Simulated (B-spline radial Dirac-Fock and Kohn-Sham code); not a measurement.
**Compton profile of Ra²²⁺**

System: the Ra²²⁺ ion, configuration [Kr] 4d10 4f14 5s2 5p4.

Model: the impulse approximation on configuration-average Dirac-Fock orbitals. Program: a radial atomic solver. pz is in atomic units of momentum; subshell profiles are per electron, for a selection of subshells; open shells are spread over both j values by their weights.

```tsv
pz	J total	J 2s1/2	J 4f5/2	J 5p1/2	J 5p3/2
0	3.974	0.0285	0.0501	0.153	0.163
0.31	3.958	0.0284	0.0501	0.153	0.163
0.45	3.940	0.0284	0.0501	0.153	0.163
0.66	3.902	0.0284	0.0501	0.152	0.162
0.96	3.822	0.0284	0.0501	0.150	0.159
1.4	3.660	0.0283	0.0501	0.141	0.147
2	3.383	0.0281	0.0501	0.116	0.116
3	2.928	0.0276	0.0500	0.0605	0.0534
4.4	2.473	0.0266	0.0484	0.0177	0.0169
6.3	1.904	0.0249	0.0415	0.0134	0.0141
9.3	1.127	0.0213	0.0244	0.00441	0.00316
14	0.5675	0.0150	0.00738	0.00136	0.00153
20	0.2830	0.00805	0.00139	0.000666	0.000473
29	0.1222	0.00250	0.000131	9.54e-05	0.000107
42	0.04714	0.000750	7.11e-06	7.35e-05	7.85e-05
61	0.01678	0.000665	< 1e-6	3.02e-05	2.11e-05
89	0.005709	0.000397	< 1e-6	6.43e-06	2.95e-06
130	0.001763	0.000140	< 1e-6	1.06e-06	< 1e-6
```

J(0) = 3.974. The 5s1/2 subshell gives the largest part, 12 %.

Mean momentum ⟨p⟩ by subshell (a.u.): 1s1/2 102, 2s1/2 36.5, 2p1/2 47.5, 2p3/2 39.2, 3s1/2 18.2, 3p1/2 21.7, 3p3/2 19.2, 3d3/2 23.1, 3d5/2 22.3, 4s1/2 9.70, 4p1/2 10.9, 4p3/2 9.90, 4d3/2 11.1, 4d5/2 10.8, 4f5/2 11.8, 4f7/2 11.6, 5s1/2 5.22, 5p1/2 5.68, 5p3/2 5.30.

Values without a named source are computed, but for edge energies of neutral atoms, which are taken from tables.
